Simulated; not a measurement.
`CC(C)(C)N[SiH3]` at its PBE0-D4/def2-TZVP geometry, where that method's forces vanish. The species carries charge 0 and has multiplicity 1.

```xyz
19

C     0.0358    1.4215    0.9177
C     0.0758   -0.0423    0.4767
C     0.8142   -0.8739    1.5197
C    -1.3449   -0.5679    0.3182
N     0.7740   -0.1784   -0.8003
Si    0.1097    0.0097   -2.3733
H    -0.4793    1.5357    1.8756
H    -0.4824    2.0319    0.1743
H     1.0498    1.8148    1.0305
H     0.8405   -1.9237    1.2211
H     0.3303   -0.7986    2.4966
H     1.8454   -0.5251    1.6310
H    -1.3398   -1.6126    0.0006
H    -1.8836   -0.4955    1.2650
H    -1.9057    0.0138   -0.4206
H     1.7617    0.0118   -0.7198
H     1.2705    0.0083   -3.3016
H    -0.6613    1.2739   -2.5805
H    -0.8107   -1.1033   -2.7308
```

(1) What forces (eV/Å) does r2SCAN-D4/def2-TZVPP give on these atoms? (An estimate is asked.)

## Answers

(1) The program gave:
```
C1  -0.005  0.159  0.048
C2  -0.057  0.014  0.124
C3   0.075 -0.092  0.114
C4  -0.147 -0.056 -0.016
N5   0.088 -0.057 -0.202
Si6 -0.010  0.007 -0.086
H7   0.004  0.000 -0.007
H8   0.005 -0.008  0.008
H9  -0.008 -0.005 -0.003
H10  0.001  0.011  0.005
H11  0.005  0.001 -0.012
H12 -0.011 -0.002 -0.006
H13  0.001  0.011  0.001
H14  0.011  0.000 -0.011
H15  0.009 -0.005  0.009
H16  0.048  0.015  0.017
H17 -0.030  0.000  0.019
H18  0.005 -0.021 -0.006
H19  0.016  0.026  0.003
```

Wall times of runs on this molecule (19 atoms): PBE0-D4/def2-TZVPP single point, 8 s; r2SCAN-D4/def2-TZVPP single point, 12 s; PBE0-D4/def2-TZVP relaxation, 68 s. They ran on 4 threads of Arm Neoverse V2. The hosts were shared, so the times are rough. The program was a development build.
